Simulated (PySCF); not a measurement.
Calculation: PBE0-D3(BJ)/def2-TZVP run with PySCF. Gas-phase values, no solvent. One relaxed conformer stands for a flexible species; it need not be the lowest. 

Reference species (SMILES): `C(CN)=C` (neutral, multiplicity 1).

```yaml
HOMO: -7.05 eV
```

Changed species: `C/N=C/C`.

Problem. What does the change do to the HOMO?

Solution. the HOMO decreases by 0.13 eV, to -7.18 eV.
